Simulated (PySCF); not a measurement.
Isomers of [C4H5O3S]- (charge -1), one GFN2-xTB conformer each. Single-point energies are computed at PBE0/pcSseg-1 (PySCF, gas phase, no added dispersion term), electronic only.

| SMILES | GFN2-xTB relative energy (kcal/mol) |
| --- | --- |
| C#CCCS(=O)(=O)[O-] | 1.7 |
| C=C/C=C\S(=O)(=O)[O-] | 0.0 |

Conformers: `[CH:1]#[C:2][CH2:3][CH2:4][S:5](=[O:6])(=[O:7])[O-:8]` (charge -1) with C2–C3–C4–S5 180°; `[CH2:1]=[CH:2]/[CH:3]=[CH:4]\[S:5](=[O:6])(=[O:7])[O-:8]` (charge -1) with C1–C2–C3–C4 180°.

What does PBE0/pcSseg-1 give for the same structures?

| SMILES | PBE0/pcSseg-1 E (Eh) | PBE0/pcSseg-1 (kcal/mol) | GFN2-xTB (kcal/mol) | point group |
| --- | --- | --- | --- | --- |
| C=C/C=C\S(=O)(=O)[O-] | -778.64670 | 0.0 | 0.0 | Cs |
| C#CCCS(=O)(=O)[O-] | -778.62949 | 10.8 | 1.7 | Cs |

Both levels put the same isomer lowest.

Time and hardware: of two timed runs behind this (PBE0/pcSseg-1 NMR shielding; inputs of 13 atoms), the shorter took 16 s of wall time and the longer 20 s, on one thread of Arm Neoverse V2 (where recorded). Some hosts were shared with other jobs, which can slow a run.
